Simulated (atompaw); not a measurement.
Before and after: PAW (atompaw) potential for Ra

- Element: Ra
- Generator: atompaw 4.2.0.5
- Type: PAW
- Functional: PBE
- Relativity: scalar-relativistic
- Frozen core: [Xe] 4f14 5d10
- Valence charge: 10
- Reference configuration: 6s2 6p6 6d0 7s1 7p1
- Partial waves: 6s (bound): rc 2.80 bohr; 7s (bound): rc 2.55 bohr; 6p (bound): rc 3.00 bohr; 7p (bound): rc 3.00 bohr; 6d (bound, empty): rc 3.00 bohr; 6d channel at 1.85 Ry: rc 3.00 bohr
- Local potential: troulliermartins scheme with l = 3 at 0 Ry, radius 2.90 bohr
- Core correction: smooth core density matched at 3.00 bohr
- Augmentation charge: sinc compensation charge, radius 2.20 bohr; PAW radius 3.00 bohr; waves and projectors: custom polynom2 7 10 vanderbiltortho

All-electron outer shells of the reference configuration (PBE, scalar-relativistic, ld1.x):

```json
{"shell": "5p", "level (eV)": "-161.02", "outermost node (bohr)": "0.43", "outermost maximum (bohr)": "0.77"}
{"shell": "5d", "level (eV)": "-70.60", "outermost node (bohr)": "0.46", "outermost maximum (bohr)": "0.88"}
{"shell": "6s", "level (eV)": "-36.36", "outermost node (bohr)": "0.86", "outermost maximum (bohr)": "1.53"}
{"shell": "6p", "level (eV)": "-17.92", "outermost node (bohr)": "0.98", "outermost maximum (bohr)": "1.84"}
{"shell": "7s", "level (eV)": "-4.02", "outermost node (bohr)": "1.99", "outermost maximum (bohr)": "4.00"}
{"shell": "6d", "level (eV)": "-2.20", "outermost node (bohr)": "1.22", "outermost maximum (bohr)": "2.89"}
{"shell": "7p", "level (eV)": "-1.61", "outermost node (bohr)": "2.54", "outermost maximum (bohr)": "5.67"}
```

Change: all radii scaled by about 1.18 (s 3.30, p 3.54, d 3.54 bohr); local potential troulliermartins scheme with l = 3 at 0 Ry, radius 3.42 bohr; augmentation sinc compensation charge, radius 2.60 bohr; PAW radius 3.54 bohr; waves and projectors: custom polynom2 7 10 vanderbiltortho; core correction smooth core density matched at 3.54 bohr.

Cutoffs: the cutoffs (Ry, on a coarse ladder) from which the occupation-weighted sum of valence levels, in a spherical-Bessel basis at the reference potential, stays within 10 and 1 mRy of its value at 400 Ry; they do not see the model core or the augmentation charge, which bear on the density cutoff.

Question: What does the change do?

Answer: The potential gets softer (18 Ry and 45 Ry → 12 Ry and 30 Ry); both files keep a bound ghost (s). A larger radius leaves more room for a smooth pseudo-wave, so fewer plane waves are needed.

| quantity | base | changed |
| --- | --- | --- |
| cutoff, loose | 18 Ry | 12 Ry |
| cutoff, tight | 45 Ry | 30 Ry |
| loose cutoff by channel (10 mRy a level) | s 12 Ry, p 10 Ry | s 6 Ry, p 6 Ry |
| bound ghosts | s | s |
| lowest overlap eigenvalue by channel | s 1.00, p 0.82, d 0.87 | s 0.82, p 0.81, d 0.83 |

 A true bound ghost makes a file unfit for plane-wave use even where its test errors are small: the radial tests pick states by their node count and pass the ghost by. The cutoffs see the waves, projectors and local potential, not the compensation charge or the core.

Cost: two timed runs behind this needed 8.9 s of wall time each, on one thread (processor not recorded).
